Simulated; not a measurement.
Input (CCSD(T)/aug-cc-pVDZ):

Input:
```yaml
crystal:
  periodic: [false, false, false]
  atoms:
    - {symbol: C, position_ang: [-1.88863079, -1.24266507, -0.06809613]}
    - {symbol: C, position_ang: [-1.02916366, -0.40157587, 0.79898134]}
    - {symbol: C, position_ang: [-0.00399015, 0.51536515, 0.05542972]}
    - {symbol: C, position_ang: [0.82103972, 1.26021842, 1.10958576]}
    - {symbol: C, position_ang: [-0.76129125, 1.53854410, -0.79757782]}
    - {symbol: C, position_ang: [0.90957554, -0.30949074, -0.87321768]}
    - {symbol: C, position_ang: [1.71769136, -1.42549641, -0.21576130]}
    - {symbol: H, position_ang: [-2.80978173, -0.86091016, -0.48576049]}
    - {symbol: H, position_ang: [-1.57606039, -2.23091056, -0.37632540]}
    - {symbol: H, position_ang: [-1.65226655, 0.25660106, 1.41339952]}
    - {symbol: H, position_ang: [-0.46836077, -1.03573987, 1.49087177]}
    - {symbol: H, position_ang: [0.17819920, 1.89171037, 1.72690827]}
    - {symbol: H, position_ang: [1.56591854, 1.90401000, 0.63563456]}
    - {symbol: H, position_ang: [1.34485116, 0.57308207, 1.77559951]}
    - {symbol: H, position_ang: [-0.06433987, 2.21422114, -1.29868561]}
    - {symbol: H, position_ang: [-1.36098876, 1.04649423, -1.56513075]}
    - {symbol: H, position_ang: [-1.43017924, 2.14438681, -0.18167475]}
    - {symbol: H, position_ang: [0.29046967, -0.73964910, -1.66545307]}
    - {symbol: H, position_ang: [1.59647546, 0.38486962, -1.36778175]}
    - {symbol: H, position_ang: [2.38092963, -1.04583585, 0.56296915]}
    - {symbol: H, position_ang: [1.07324290, -2.18159995, 0.23589180]}
    - {symbol: H, position_ang: [2.34050611, -1.93012710, -0.95652584]}
basis:
  gaussian:
    orbitals: aug-cc-pVDZ
magnetization: {spin_polarized: true, initial_magnetization: 1}
correlation: {method: ccsd_t, electrons: outside_noble_gas}
output: {forces: true}
```

End of the output:

```
mean field -7450.34336783 eV, -273.7950687436 hartree, gradient 1.8e-6 eV, S^2 0.763403; 0 other end points of the search recorded, 0 dependent functions left out
7 core orbitals not correlated
reference -7450.34336783 eV, -273.7950687436 hartree; 22, 21 occupied and 267, 268 virtual orbitals, 2925 factors
densities: 59.73 GiB planned
second order -28.18833340 eV of doubles, -0.00000000 eV of singles
coupled cluster: 38.38 GiB planned
cycle   1  -29.87369901 eV  change    -1.7e0 eV  update   1.1e-1
cycle   2  -30.65142082 eV  change   -7.8e-1 eV  update   3.3e-2
cycle   3  -30.78898846 eV  change   -1.4e-1 eV  update   1.4e-2
cycle   4  -30.79093339 eV  change   -1.9e-3 eV  update   4.6e-3
cycle   5  -30.79102396 eV  change   -9.1e-5 eV  update   2.2e-3
cycle   6  -30.79110833 eV  change   -8.4e-5 eV  update   8.9e-4
cycle   7  -30.79106914 eV  change    3.9e-5 eV  update   3.3e-4
cycle   8  -30.79112094 eV  change   -5.2e-5 eV  update   1.3e-4
cycle   9  -30.79109544 eV  change    2.5e-5 eV  update   4.8e-5
cycle  10  -30.79106207 eV  change    3.3e-5 eV  update   2.1e-5
cycle  11  -30.79107324 eV  change   -1.1e-5 eV  update   8.3e-6
cycle  12  -30.79107736 eV  change   -4.1e-6 eV  update   3.0e-6
perturbative correction -1.05497225 eV, -0.0387695150 hartree
the calculation of the forces begins
1.93 GiB of device memory are held for the factors and their scratch space
Total energy: -7482.18941743 eV, -274.9653894805 hartree
Atom 0 at    -1.888631    -1.242665    -0.068096 Å, force    -0.103068    -0.106726    -0.106691 eV/Å
Atom 1 at    -1.029164    -0.401576     0.798981 Å, force     0.305191     0.267644     0.013673 eV/Å
Atom 2 at    -0.003990     0.515365     0.055430 Å, force    -0.063415    -0.136113     0.029460 eV/Å
Atom 3 at     0.821040     1.260218     1.109586 Å, force    -0.060286    -0.082451    -0.096631 eV/Å
Atom 4 at    -0.761291     1.538544    -0.797578 Å, force     0.059532    -0.101620     0.074766 eV/Å
Atom 5 at     0.909576    -0.309491    -0.873218 Å, force    -0.074066     0.041324     0.130731 eV/Å
Atom 6 at     1.717691    -1.425496    -0.215761 Å, force    -0.060007     0.065034     0.023671 eV/Å
Atom 7 at    -2.809782    -0.860910    -0.485760 Å, force    -0.452720     0.187549    -0.207853 eV/Å
Atom 8 at    -1.576060    -2.230911    -0.376325 Å, force     0.154957    -0.485799    -0.155792 eV/Å
Atom 9 at    -1.652267     0.256601     1.413400 Å, force    -0.274882     0.300589     0.275056 eV/Å
Atom 10 at    -0.468361    -1.035740     1.490872 Å, force     0.260916    -0.285181     0.317859 eV/Å
Atom 11 at     0.178199     1.891710     1.726908 Å, force    -0.308082     0.288276     0.279262 eV/Å
Atom 12 at     1.565919     1.904010     0.635635 Å, force     0.339639     0.293246    -0.233479 eV/Å
Atom 13 at     1.344851     0.573082     1.775600 Å, force     0.234963    -0.331090     0.309545 eV/Å
Atom 14 at    -0.064340     2.214221    -1.298686 Å, force     0.332272     0.305745    -0.228889 eV/Å
Atom 15 at    -1.360989     1.046494    -1.565131 Å, force    -0.272690    -0.238210    -0.360227 eV/Å
Atom 16 at    -1.430179     2.144387    -0.181675 Å, force    -0.305819     0.271120     0.300453 eV/Å
Atom 17 at     0.290470    -0.739649    -1.665453 Å, force    -0.295300    -0.198067    -0.362174 eV/Å
Atom 18 at     1.596475     0.384870    -1.367782 Å, force     0.312493     0.328163    -0.218963 eV/Å
Atom 19 at     2.380930    -1.045836     0.562969 Å, force     0.308606     0.183211     0.350989 eV/Å
Atom 20 at     1.073243    -2.181600     0.235892 Å, force    -0.311445    -0.348543     0.197432 eV/Å
Atom 21 at     2.340506    -1.930127    -0.956526 Å, force     0.273214    -0.218102    -0.332197 eV/Å
Dipole moment:     0.049414     0.031316    -0.008794 e Å
```
